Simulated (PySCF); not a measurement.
PySCF job for In(Cl)2(OH)(OH2) (Cl2H3InO2), SMILES O.[Cl][In]([Cl])[OH] (of its parts, which are bonded in the computed structure), neutral, multiplicity 1, TDA-PBE/def2-SVPD. The structure is a stationary point at PBE0-D3(BJ)/def2-SVP. The def2 effective core potentials stand for the cores of In; spin–orbit coupling is left out. One conformer was computed; it need not be the lowest.

```python
import numpy as np
from pyscf import gto, scf, dft, tdscf

mol = gto.M(
    atom='''
    In   -0.03582037   -0.01900540   -0.14827238
    Cl    1.56416208    1.61825518    0.33131956
    Cl    0.43057230   -2.27953791    0.20150355
    O    -1.56075516    0.50368957   -1.37397627
    H    -1.78633881   -0.12182971   -2.07057562
    O    -1.75282807    0.72623310    1.17359608
    H    -2.23919685    0.85238574    0.32276503
    H    -1.62108488    1.60313340    1.55820616
    ''',
    basis='def2-SVPD',
    ecp={'In': 'def2-svp'},
    charge=0,
    spin=0,
    max_memory=1600,
    verbose=4,
)
mf = dft.RKS(mol, xc='pbe').density_fit(auxbasis='def2-universal-jkfit')
mf.grids.level = 3
mf.conv_tol = 1e-9
mf.max_cycle = 100
mf.kernel()
mf.grids = dft.Grids(mol).set(level=1).build(with_non0tab=True)  # coarser grid for the response kernel
td = tdscf.TDA(mf)
td.singlet = True
td.nstates = 10
td.conv_tol = 1e-4
td.positive_eig_threshold = 1e-6
td.kernel(x0=td.get_init_guess(mf, 15))
td.analyze()
tt = tdscf.TDA(mf)
tt.singlet = False
tt.nstates = 4
tt.conv_tol = 1e-4
tt.positive_eig_threshold = 1e-6
tt.kernel(x0=tt.get_init_guess(mf, 9))
tt.analyze(verbose=3)
```

Log of the run:

```
PySCF version 2.14.0

[INPUT] verbose = 4
[INPUT] num. atoms = 8
[INPUT] num. electrons = 74
[INPUT] charge = 0
[INPUT] spin (= nelec alpha-beta = 2S) = 0
[INPUT] symmetry False subgroup None
[INPUT] Mole.unit = angstrom
[INPUT] Symbol           X                Y                Z      unit          X                Y                Z       unit  Magmom
[INPUT]  1 In    -0.035820370000  -0.019005400000  -0.148272380000 AA   -0.067690688981  -0.035915000888  -0.280194190037 Bohr   0.0
[INPUT]  2 Cl     1.564162080000   1.618255180000   0.331319560000 AA    2.955837945630   3.058059089859   0.626103228111 Bohr   0.0
[INPUT]  3 Cl     0.430572300000  -2.279537910000   0.201503550000 AA    0.813663723824  -4.307702340463   0.380786522628 Bohr   0.0
[INPUT]  4 O     -1.560755160000   0.503689570000  -1.373976270000 AA   -2.949399799902   0.951835339100  -2.596438851951 Bohr   0.0
[INPUT]  5 H     -1.786338810000  -0.121829710000  -2.070575620000 AA   -3.375691116581  -0.230224785735  -3.912820842002 Bohr   0.0
[INPUT]  6 O     -1.752828070000   0.726233100000   1.173596080000 AA   -3.312364995750   1.372381661594   2.217775172063 Bohr   0.0
[INPUT]  7 H     -2.239196850000   0.852385740000   0.322765030000 AA   -4.231468785489   1.610775601085   0.609937509287 Bohr   0.0
[INPUT]  8 H     -1.621084880000   1.603133400000   1.558206160000 AA   -3.063406447873   3.029483067143   2.944582888010 Bohr   0.0

nuclear repulsion = 417.595057957412
number of shells = 64
number of NR pGTOs = 253
number of NR cGTOs = 156
basis = def2-SVPD
ecp = {'In': 'def2-svp'}


******** <class 'pyscf.df.df_jk.DFRKS'> ********
method = DFRKS
initial guess = minao
damping factor = 0
level_shift factor = 0
DIIS = <class 'pyscf.scf.diis.CDIIS'>
diis_start_cycle = 1
diis_space = 8
diis_damp = 0
SCF conv_tol = 1e-09
SCF conv_tol_grad = None
SCF max_cycles = 100
direct_scf = False
XC library pyscf.dft.libxc version 7.1.2
    S. Lehtola, C. Steigemann, M. J. T. Oliveira, and M. A. L. Marques,  SoftwareX 7, 1–5 (2018)
XC functionals = pbe
    J. P. Perdew, K. Burke, and M. Ernzerhof,  Phys. Rev. Lett. 77, 3865 (1996)
    J. P. Perdew, K. Burke, and M. Ernzerhof,  Phys. Rev. Lett. 78, 1396 (1997)
    J. P. Perdew, K. Burke, and M. Ernzerhof,  Phys. Rev. Lett. 77, 3865 (1996)
    J. P. Perdew, K. Burke, and M. Ernzerhof,  Phys. Rev. Lett. 78, 1396 (1997)
radial grids:
    Treutler-Ahlrichs [JCP 102, 346 (1995); DOI:10.1063/1.469408] (M4) radial grids

becke partition: Becke, JCP 88, 2547 (1988); DOI:10.1063/1.454033
pruning grids: <function nwchem_prune>
grids dens level: 3
symmetrized grids: False
atomic radii adjust function: <function treutler_atomic_radii_adjust>
small_rho_cutoff = 0
Set gradient conv threshold to 3.16228e-05
Initial guess from minao.
tot grids = 117224
init E= -1240.70185739749
  HOMO = -0.633644403938856  LUMO = -0.57964834398832  gap/eV = 1.46931
cycle= 1 E= -1260.29495743125  delta_E= -19.6  |g|= 2.71  |ddm|= 16.1
  HOMO = 0.0711328359874773  LUMO = 0.0832127229310196  gap/eV = 0.32871
cycle= 2 E= -1216.50830372947  delta_E= 43.8  |g|= 9.64  |ddm|=  109
  HOMO = -0.364178411851229  LUMO = -0.263648809109199  gap/eV = 2.73555
cycle= 3 E= -1261.78255329339  delta_E= -45.3  |g|= 0.982  |ddm|=  110
  HOMO = -0.216429459605426  LUMO = -0.112418552688622  gap/eV = 2.83028
cycle= 4 E= -1261.6506174498  delta_E= 0.132  |g|= 1.29  |ddm|= 3.56
  HOMO = -0.254678269200905  LUMO = -0.11033186358296  gap/eV = 3.92787
cycle= 5 E= -1262.00064421411  delta_E= -0.35  |g|= 0.233  |ddm|= 1.45
  HOMO = -0.282926821157725  LUMO = -0.116216520932422  gap/eV = 4.53642
cycle= 6 E= -1262.00732478456  delta_E= -0.00668  |g|= 0.164  |ddm|= 0.425
  HOMO = -0.271189434150483  LUMO = -0.117279289665508  gap/eV = 4.18811
cycle= 7 E= -1262.01246784022  delta_E= -0.00514  |g|= 0.0631  |ddm|= 0.214
  HOMO = -0.274764209345521  LUMO = -0.116837982542387  gap/eV = 4.29739
cycle= 8 E= -1262.01332242068  delta_E= -0.000855  |g|= 0.00777  |ddm|= 0.0715
  HOMO = -0.274533096209407  LUMO = -0.117005781163804  gap/eV = 4.28654
cycle= 9 E= -1262.01333652635  delta_E= -1.41e-05  |g|= 0.002  |ddm|= 0.0142
  HOMO = -0.274500579911674  LUMO = -0.116845059678576  gap/eV = 4.29003
cycle= 10 E= -1262.01333767971  delta_E= -1.15e-06  |g|= 0.000282  |ddm|= 0.00381
  HOMO = -0.274523178786288  LUMO = -0.116872170114732  gap/eV = 4.28990
cycle= 11 E= -1262.01333770078  delta_E= -2.11e-08  |g|= 9.85e-05  |ddm|= 0.000536
  HOMO = -0.27452249508481  LUMO = -0.116873448919296  gap/eV = 4.28985
cycle= 12 E= -1262.01333770348  delta_E= -2.7e-09  |g|= 4.02e-05  |ddm|= 0.00022
  HOMO = -0.274523937146499  LUMO = -0.116873624178896  gap/eV = 4.28988
cycle= 13 E= -1262.01333770396  delta_E= -4.77e-10  |g|= 9.39e-06  |ddm|= 7.95e-05
  HOMO = -0.27452416165047  LUMO = -0.11687378306214  gap/eV = 4.28989
Extra cycle  E= -1262.01333770393  delta_E= 3.32e-11  |g|= 1.38e-05  |ddm|= 3.77e-05
converged SCF energy = -1262.01333770393
tot grids = 38496
Overwritten attributes  positive_eig_threshold  of <class 'pyscf.tdscf.rks.TDA'>


******** <class 'pyscf.tdscf.rks.TDA'> for <class 'pyscf.df.df_jk.DFRKS'> ********
nstates = 10 singlet
deg_eia_thresh = 1.000e-03
wfnsym = None
conv_tol = 0.0001
eigh lindep = 1e-12
eigh level_shift = 0
eigh max_cycle = 100


Excitation energies (eV)
[4.4391666  4.64679507 4.67070971 4.74432706 4.89184819 5.76419989
 6.2785306  6.28632872 6.39241038 6.48077219]

** Singlet excitation energies and oscillator strengths **
Excited State   1:      4.43917 eV    279.30 nm  f=0.0052
      35 -> 38        0.10142
      37 -> 38       -0.69317
Excited State   2:      4.64680 eV    266.82 nm  f=0.0158
      34 -> 38        0.40846
      35 -> 38       -0.15198
      36 -> 38        0.54452
Excited State   3:      4.67071 eV    265.45 nm  f=0.0142
      34 -> 38       -0.55719
      36 -> 38        0.41592
Excited State   4:      4.74433 eV    261.33 nm  f=0.0457
      32 -> 38       -0.15928
      33 -> 38        0.14622
      34 -> 38        0.13707
      35 -> 38        0.64060
      36 -> 38        0.10630
Excited State   5:      4.89185 eV    253.45 nm  f=0.0386
      33 -> 38        0.67964
      35 -> 38       -0.12761
Excited State   6:      5.76420 eV    215.09 nm  f=0.0782
      32 -> 38        0.63230
      35 -> 38        0.12544
      35 -> 39        0.11225
      37 -> 39       -0.16307
Excited State   7:      6.27853 eV    197.47 nm  f=0.0313
      31 -> 38       -0.35047
      34 -> 39        0.30287
      35 -> 39        0.14220
      37 -> 39        0.48963
Excited State   8:      6.28633 eV    197.23 nm  f=0.0347
      30 -> 38       -0.15561
      31 -> 38       -0.38718
      34 -> 39        0.26401
      35 -> 39       -0.18315
      36 -> 39       -0.23928
      37 -> 39       -0.38382
Excited State   9:      6.39241 eV    193.96 nm  f=0.0010
      35 -> 39        0.40792
      36 -> 39       -0.56576
Excited State  10:      6.48077 eV    191.31 nm  f=0.0081
      30 -> 38        0.33779
      33 -> 39       -0.24981
      35 -> 39       -0.43430
      36 -> 39       -0.27389
      37 -> 39        0.16047

** Transition electric dipole moments (AU) **
state          X           Y           Z        Dip. S.      Osc.
  1         0.1049      0.1444     -0.1261      0.0478      0.0052
  2         0.1018      0.3581     -0.0002      0.1386      0.0158
  3         0.1485      0.3124      0.0681      0.1243      0.0142
  4         0.5086     -0.1860      0.3164      0.3934      0.0457
  5         0.2717      0.1421     -0.4774      0.3219      0.0386
  6         0.5537     -0.4816      0.1242      0.5539      0.0782
  7        -0.1267     -0.4281      0.0656      0.2036      0.0313
  8        -0.2528     -0.3761     -0.1420      0.2255      0.0347
  9         0.0624     -0.0340      0.0358      0.0063      0.0010
 10         0.1777     -0.0572      0.1265      0.0508      0.0081

WARN: ECP detected. Skipping calculation of transition velocity and magnetic dipole moments, which have not yet been implemented.



******** <class 'pyscf.tdscf.rks.TDA'> for <class 'pyscf.df.df_jk.DFRKS'> ********
nstates = 4 triplet
deg_eia_thresh = 1.000e-03
wfnsym = None
conv_tol = 0.0001
eigh lindep = 1e-12
eigh level_shift = 0
eigh max_cycle = 100


Excitation energies (eV)
[4.13476553 4.2885634  4.30567486 4.38644268]

** Triplet excitation energies and oscillator strengths **
Excited State   1:      4.13477 eV    299.86 nm  f=0.0000
Excited State   2:      4.28856 eV    289.10 nm  f=0.0000
Excited State   3:      4.30567 eV    287.96 nm  f=0.0000
Excited State   4:      4.38644 eV    282.65 nm  f=0.0000
```

Self-consistency was reached.

Cost: about 80 core-seconds (a rough figure).
